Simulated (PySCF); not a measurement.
Here is a job for PySCF.
```python
from pyscf import gto, scf, dft

mol = gto.M(
    atom='''
Ge   -0.38643270    0.04897680   -0.01153662
C     1.55579062   -0.19718220    0.04644679
H    -1.01844790   -0.83579316   -1.03615335
H    -0.74815572    1.45797977   -0.35207683
H    -1.01656584   -0.26944540    1.30514105
H     1.80682675   -1.22546850    0.29498247
H     2.00441060    0.45128179    0.79504309
H     2.00303482    0.03728102   -0.91644545
''',
    basis='cc-pvdz',
    verbose=4,
    max_memory=1800,
)

mf = dft.RKS(mol)
mf.xc = 'r2scan'
mf = mf.density_fit(auxbasis='def2-universal-jkfit')
mf.kernel()
```

Q: Predict the HOMO energy from DF-R2SCAN/cc-pVDZ (PySCF).

A: -7.95 eV

Q: What is the computed number of basis functions (DF-R2SCAN/cc-pVDZ)?

A: 71

Q: What is the computed Mulliken (on the basis functions themselves) charges in atom order (DF-R2SCAN/cc-pVDZ)?

A: Ge1 0.23, C2 -0.23, H3 -0.06, H4 -0.06, H5 -0.06, H6 0.06, H7 0.06, H8 0.06

Q: Give the total energy at the level DF-R2SCAN/cc-pVDZ.

A: -2118.6312 Eh

Q: What is the computed nuclear repulsion energy (DF-R2SCAN/cc-pVDZ)?

A: 120.8365 Eh

Q: Roughly what does it cost on one core?

A: around 11 core-seconds (rough).
